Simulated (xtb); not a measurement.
xtb input (GFN2-xTB):

```bash
xtb mol.xyz --gfn 2 --ohess tight --chrg 1 --uhf 0
```
mol.xyz:
```
17

C      1.08410992    -1.48563878    -0.11811145
Si     0.08137219    -0.03650040    -0.17560887
C     -1.37274514    -0.06004899    -1.29569048
C      0.99112927     1.57167386    -0.19793442
N     -0.75817341     0.01490355     1.57047484
H      1.65995764    -1.66186473    -1.08596969
H      1.85912727    -1.49780109     0.66516696
H      0.52355080    -2.42644814     0.05386557
H     -2.09238666     0.80634039    -1.14472699
H     -1.96674763    -0.96820775    -1.06366455
H     -1.06232268    -0.08769227    -2.33827563
H      1.80855564     1.68551959     0.55846307
H      0.31372845     2.43936847    -0.12063612
H      1.49105975     1.67499194    -1.16062637
H     -1.39126923     0.80439092     1.72263498
H     -1.26358194    -0.84387346     1.75754621
H      0.00371917     0.08553955     2.30388133
```

Output:

```
           -------------------------------------------------
          |                Calculation Setup                |
           -------------------------------------------------

           -------------------------------------------------
          |                 G F N 2 - x T B                 |
           -------------------------------------------------

        Reference                      10.1021/acs.jctc.8b01176
      * Hamiltonian:
        H0-scaling (s, p, d)           1.850000    2.230000    2.230000
        zeta-weighting                 0.500000
      * Dispersion:
        s8                             2.700000
        a1                             0.520000
        a2                             5.000000
        s9                             5.000000
      * Repulsion:
        kExp                           1.500000    1.000000
        rExp                           1.000000
      * Coulomb:
        alpha                          2.000000
        third order                    shell-resolved
        anisotropic                    true
        a3                             3.000000
        a5                             4.000000
        cn-shift                       1.200000
        cn-exp                         4.000000
        max-rad                        5.000000

          ...................................................
          :                      SETUP                      :
          :.................................................:
          :  # basis functions                  38          :
          :  # atomic orbitals                  37          :
          :  # shells                           23          :
          :  # electrons                        32          :
          :  max. iterations                   250          :
          :  Hamiltonian                  GFN2-xTB          :
          :  restarted?                      false          :
          :  GBSA solvation                  false          :
          :  PC potential                    false          :
          :  electronic temp.          300.0000000     K    :
          :  accuracy                    1.0000000          :
          :  -> integral cutoff          0.2500000E+02      :
          :  -> integral neglect         0.1000000E-07      :
          :  -> SCF convergence          0.1000000E-05 Eh   :
          :  -> wf. convergence          0.1000000E-03 e    :
          :  Broyden damping             0.4000000          :
          :  net charge                          1          :
          :  unpaired electrons                  0          :
          ...................................................

 iter      E             dE          RMSdq      gap      omega  full diag
   1    -16.8470542 -0.168471E+02  0.364E+00    7.50       0.0  T
   2    -16.9883405 -0.141286E+00  0.394E+00    5.75       1.0  T
   3    -17.0076877 -0.193472E-01  0.313E+00    6.06       1.0  T
   4    -16.9783789  0.293088E-01  0.261E+00    5.63       1.0  T
   5    -17.0105243 -0.321453E-01  0.919E-01    6.08       1.0  T
   6    -17.0113222 -0.797987E-03  0.175E-01    6.21       1.0  T
[...]
           -------------------------------------------------
 projected vibrational frequencies (cm⁻¹)
eigval :       -0.00    -0.00    -0.00    -0.00     0.00     0.00
eigval :       48.39   107.52   110.22   110.46   148.31   148.38
eigval :      189.35   189.40   200.28   366.11   644.80   652.01
eigval :      652.10   771.29   771.38   783.45   799.11   799.18
eigval :      865.18   880.42   880.47  1310.84  1376.74  1376.75
eigval :     1382.58  1433.93  1433.96  1442.56  1448.51  1454.23
eigval :     1454.25  1474.05  1474.14  3024.05  3024.29  3025.04
eigval :     3028.10  3030.99  3031.16  3051.90  3051.93  3055.52
eigval :     3377.45  3377.73  3379.10
 reduced masses (amu)
   1: 15.78   2: 10.65   3:  9.51   4: 12.20   5: 14.73   6: 12.28   7:  1.06   8:  1.09
   9:  1.26  10:  1.26  11:  8.96  12:  8.96  13: 12.61  14: 12.61  15: 13.21  16: 16.21
  17: 10.60  18:  2.89  19:  2.89  20:  8.69  21:  8.69  22:  2.66  23:  3.80  24:  3.80
  25:  5.35  26: 11.48  27: 11.49  28:  2.96  29:  3.05  30:  3.05  31:  2.93  32:  1.58
  33:  1.58  34:  1.56  35:  1.58  36:  1.57  37:  1.57  38:  1.74  39:  1.74  40:  1.72
  41:  1.72  42:  1.57  43:  1.97  44:  1.86  45:  1.86  46:  1.64  47:  1.64  48:  1.68
  49:  2.05  50:  2.05  51:  1.27
 IR intensities (km·mol⁻¹)
   1: 10.94   2:  2.11   3:  7.13   4:  0.75   5:  8.22   6: 12.35   7:  0.00   8:  0.00
   9:  0.00  10:  0.01  11:  4.73  12:  4.71  13:  1.59  14:  1.60  15: 12.75  16: 70.55
  17:  8.86  18: 41.85  19: 41.64  20:  0.24  21:  0.23  22:  0.00  23:  3.36  24:  3.46
  25:213.43  26:282.74  27:282.77  28:252.90  29: 65.33  30: 65.29  31:  0.26  32:  4.18
  33:  4.07  34: 14.35  35:  0.00  36:  4.43  37:  4.52  38: 57.34  39: 57.63  40:  9.66
  41:  9.49  42:  7.65  43:  0.03  44:  7.38  45:  7.29  46:  1.81  47:  1.82  48:  1.41
  49: 36.33  50: 36.16  51: 41.28
 Raman intensities (Ä⁴*amu⁻¹)
   1:  0.00   2:  0.00   3:  0.00   4:  0.00   5:  0.00   6:  0.00   7:  0.00   8:  0.00
   9:  0.00  10:  0.00  11:  0.00  12:  0.00  13:  0.00  14:  0.00  15:  0.00  16:  0.00
  17:  0.00  18:  0.00  19:  0.00  20:  0.00  21:  0.00  22:  0.00  23:  0.00  24:  0.00
  25:  0.00  26:  0.00  27:  0.00  28:  0.00  29:  0.00  30:  0.00  31:  0.00  32:  0.00
  33:  0.00  34:  0.00  35:  0.00  36:  0.00  37:  0.00  38:  0.00  39:  0.00  40:  0.00
  41:  0.00  42:  0.00  43:  0.00  44:  0.00  45:  0.00  46:  0.00  47:  0.00  48:  0.00
  49:  0.00  50:  0.00  51:  0.00
 output can be read by thermo (or use thermo option).
 writing <g98.out> molden fake output.
 recommended (thermochemical) frequency scaling factor: 1.0
           -------------------------------------------------
          |             Thermodynamic Functions             |
           -------------------------------------------------

c3v symmetry found (for desy threshold:  0.10E+00) used in thermo

          ...................................................
          :                      SETUP                      :
          :.................................................:
          :  # frequencies                          45      :
          :  # imaginary freq.                       0      :
          :  linear?                             false      :
          :  only rotor calc.                    false      :
          :  symmetry                              c3v      :
          :  rotational number                       3      :
          :  scaling factor                  1.0000000      :
          :  rotor cutoff                   50.0000000 cm⁻¹ :
          :  imag. cutoff                  -20.0000000 cm⁻¹ :
          :.................................................:
Note: The following floating-point exceptions are signalling: IEEE_UNDERFLOW_FLAG IEEE_DENORMAL
normal termination of xtb

    mode    ω/cm⁻¹     T·S(HO)/kcal·mol⁻¹    T·S(FR)/kcal·mol⁻¹   T·S(vib)
   ------------------------------------------------------------------------
       1     48.39    -1.45562 ( 46.73%)    -1.06565 ( 53.27%)    -1.24788
       2    107.52    -0.98782 ( 95.53%)    -0.82945 (  4.47%)    -0.98074
       3    110.22    -0.97349 ( 95.94%)    -0.82213 (  4.06%)    -0.96734
       4    110.46    -0.97219 ( 95.97%)    -0.82146 (  4.03%)    -0.96611
       5    148.31    -0.80316 ( 98.72%)    -0.73426 (  1.28%)    -0.80228
       6    148.38    -0.80288 ( 98.73%)    -0.73411 (  1.27%)    -0.80200
       7    189.35    -0.66613 ( 99.52%)    -0.66194 (  0.48%)    -0.66611
       8    189.40    -0.66599 ( 99.52%)    -0.66186 (  0.48%)    -0.66597
       9    200.28    -0.63522 ( 99.61%)    -0.64531 (  0.39%)    -0.63526
   ------------------------------------------------------------------------

   temp. (K)  partition function   enthalpy   heat capacity  entropy
                                   cal/mol     cal/K/mol   cal/K/mol   J/K/mol
 298.15  VIB  0.196E+04             4656.207     26.991     29.915
         ROT  0.568E+05              888.752      2.981     24.737
         INT  0.111E+09             5544.960     29.972     54.653
         TR   0.829E+27             1481.254      4.968     39.393
         TOT                        7026.2136    34.9398    94.0459   393.4881

       T/K    H(0)-H(T)+PV         H(T)/Eh          T*S/Eh         G(T)/Eh
   ------------------------------------------------------------------------
    298.15    0.111970E-01    0.158452E+00    0.446842E-01    0.113768E+00
   ------------------------------------------------------------------------

         :::::::::::::::::::::::::::::::::::::::::::::::::::::
         ::                  THERMODYNAMIC                  ::
         :::::::::::::::::::::::::::::::::::::::::::::::::::::
         :: total free energy         -16.666002629913 Eh   ::
         ::.................................................::
         :: total energy              -16.779770649636 Eh   ::
         :: zero point energy           0.147255282181 Eh   ::
         :: G(RRHO) w/o ZPVE           -0.033487262458 Eh   ::
         :: G(RRHO) contrib.            0.113768019723 Eh   ::
         :::::::::::::::::::::::::::::::::::::::::::::::::::::

optimized geometry written to: xtbopt.xyz

           -------------------------------------------------
          | TOTAL ENERGY              -16.779770649636 Eh   |
          | TOTAL ENTHALPY            -16.621318383354 Eh   |
          | TOTAL FREE ENERGY         -16.666002629913 Eh   |
          | GRADIENT NORM               0.000114213868 Eh/α |
          | HOMO-LUMO GAP               5.892306887992 eV   |
           -------------------------------------------------

------------------------------------------------------------------------
------------------------------------------------------------------------
 total:
 SCF:
 ANC optimizer:
 analytical hessian:
```

It need not be the lowest isomer of its formula.
